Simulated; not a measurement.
A set of 12 reactions (isomerisation), with CCSD(T)/CBS values in kJ/mol:

```csv
reaction,ΔE
`[SiH3]C[BH][AlH][SiH3]` → `C[SiH2][B]([AlH2])[SiH3]`,31.1
`BCC(C)[SiH3]` → `CB[SiH2]CC`,-28.6
`CN1BCC1` → `NCC1BC1`,189.3
`NC(O)(F)[SiH3]` → `NC(O)[SiH2]F`,-168.3
`C=C([SiH3])[SiH2]C` → `C[SiH]1C[SiH2]C1`,-103.9
`BCC(C)[SiH3]` → `CBCC[SiH3]`,-53.4
`C1[O][GeH2][SiH2]1` → `O=[CH][GeH2][SiH3]`,40.8
`C1=C[SiH2]OC1` → `C#C[SiH2]CO`,214.2
`C1O[SiH2]C[SiH2]1` → `O/C=C/[SiH2][SiH3]`,194.2
`CC(N)[SiH2]F` → `CN([SiH3])CF`,157.5
`CC(N)[SiH2]F` → `C[SiH](F)CN`,-49.7
`[OH][Al]([SiH3])[Br]` → `[SiH3][O][AlH][Br]`,-95.1
```

Program: an electronic-structure code. Geometries: PBE0-D4/def2-TZVP. ΔE: electronic, gas phase. CBS: MP2 limit from def2 TZ/QZ plus the TZ coupled-cluster correction, frozen cores. Functionals use def2-TZVPP. B3LYP here is the variant with VWN-RPA as its local correlation; programs differ in this. For Br, Ge outer-core shells are correlated without core-valence functions, which leaves a few kJ/mol of doubt a bond. Scalar relativity is left out up to krypton. Each species was taken in one conformer, which may not be the lowest.

(1) Give the mean, mean absolute and largest difference (level minus CCSD(T)/CBS, kJ/mol) for: PBE-D4, r2SCAN-D4, PBE0-D4, ωB97X-V, ωB97M-V, B2PLYP, r2SCAN, B3LYP, SCS-MP2/def2-TZVPP, CCSD(T)/def2-TZVPP, HF/def2-QZVPP, SCS-MP2/def2-QZVPP, HF/CBS(def2), MP2/CBS(def2). (An estimate is asked.)

The largest T1 diagnostic in the set is 0.015, for `O=[CH][GeH2][SiH3]` (customary mark 0.02).

CCSD(T)/CBS is a level of theory with its own doubt, and the functionals carry their triple-zeta basis error, so these figures describe this set and don't rank the functionals.

## Answers

(1) Computed: 
```json
{"level": "PBE-D4", "mean": "-1.0", "mean absolute": "10.5", "largest": "28.1"}
{"level": "r2SCAN-D4", "mean": "-1.5", "mean absolute": "7.0", "largest": "13.8"}
{"level": "PBE0-D4", "mean": "0.8", "mean absolute": "8.9", "largest": "19.8"}
{"level": "ωB97X-V", "mean": "0.8", "mean absolute": "5.4", "largest": "16.0"}
{"level": "ωB97M-V", "mean": "0.2", "mean absolute": "4.7", "largest": "10.3"}
{"level": "B2PLYP", "mean": "-2.4", "mean absolute": "4.5", "largest": "-9.5"}
{"level": "r2SCAN", "mean": "-1.7", "mean absolute": "7.2", "largest": "13.8"}
{"level": "B3LYP", "mean": "-4.3", "mean absolute": "8.0", "largest": "-22.2"}
{"level": "SCS-MP2/def2-TZVPP", "mean": "-0.1", "mean absolute": "4.8", "largest": "-12.7"}
{"level": "CCSD(T)/def2-TZVPP", "mean": "0.0", "mean absolute": "3.0", "largest": "-7.3"}
{"level": "HF/def2-QZVPP", "mean": "-4.2", "mean absolute": "11.3", "largest": "-31.7"}
{"level": "SCS-MP2/def2-QZVPP", "mean": "-0.2", "mean absolute": "4.2", "largest": "-13.7"}
{"level": "HF/CBS(def2)", "mean": "-4.3", "mean absolute": "11.3", "largest": "-32.1"}
{"level": "MP2/CBS(def2)", "mean": "0.8", "mean absolute": "6.4", "largest": "16.3"}
```

Wall-clock times of runs on species here (8 to 16 atoms): PBE-D4/def2-TZVPP single point (22 runs), 1.3 to 3.9 s each; r2SCAN-D4/def2-TZVPP single point (22 runs), 2.1 to 7.5 s each; wB97X-V/def2-TZVPP single point (22 runs), 3.9 to 13 s each; wB97M-V/def2-TZVPP single point (22 runs), 5.5 to 20 s each; PBE0-D4/def2-TZVP relaxation (22 runs), 12 s to 2.4 min each; CCSD(T)/def2-TZVPP single point (22 runs), 32 s to 19 min each. They ran on 4 threads of various AMD EPYC, Arm Neoverse and Intel Xeon processors. The hosts were shared with other jobs. The program was a development build.
